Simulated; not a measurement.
## Ligand exchange: C2H6 + GaH2(SH) → CH4S + GaH2(CH3)

Species: C2H6 (ethane) `CC`, singlet; GaH2(SH), singlet; CH4S (methanethiol) `CS`, singlet; GaH2(CH3), singlet. The partners trade CH3 for SH: C–CH3 and Ga–SH bonds give way to C–SH and Ga–CH3.

Shapes, held fixed at every level: PBE0-D4/def2-TZVP. Programs: an electronic-structure code. Electronic energies: no zero-point or thermal term.

**Question.** Estimate ΔE of this reaction.

**Answer.** The highest level, CCSD(T)/def2-TZVPP, gives ΔE = +126.4 kJ/mol; the levels span +124.4 to +130.9. The column of differences is taken from that level and isn't an error. No measured value is set beside it here. Relativity is left out for Ga unless named. Correlated rows may include outer-core shells of Ga, which these sets cover unevenly. Core time is wall time times threads, on shared x86 and Arm servers, and rough.

```tsv
level	kind	ΔE (kJ/mol)	less CCSD(T)/def2-TZVPP	core time (sum over the molecules)
PBE-D4/def2-TZVPP	GGA	+125.8	-0.6	9.1 s
PBE0-D4/def2-TZVPP	global hybrid	+127.8	+1.4	9.4 s
r2SCAN0-D4/def2-TZVPP	global hybrid	+130.9	+4.5	17 s
wB97X-V/def2-TZVPP	range-separated hybrid	+124.4	-2.0	30 s
B2PLYP/def2-TZVPP	double hybrid	+127.6	+1.2	17 s
CCSD/def2-TZVPP	coupled cluster or CI	+126.6	+0.2	–
CCSD(T)/def2-TZVPP	coupled cluster or CI	+126.4	0.0	73 s
```

Run times: 27 timed runs behind this (inputs of 5 to 8 atoms) needed 0.35 to 30 s of wall time each (median 1.6 s), on 2 to 4 threads of Intel Xeon 6975P-C (where recorded). Of these: PBE-D4/def2-TZVPP single point (4 runs), 0.4 to 1.6 s each; PBE0-D4/def2-TZVP vibrational analysis (3 runs), 7.5 to 30 s each. This isn't a like-for-like benchmark. Some hosts were shared, and the program was a development build.
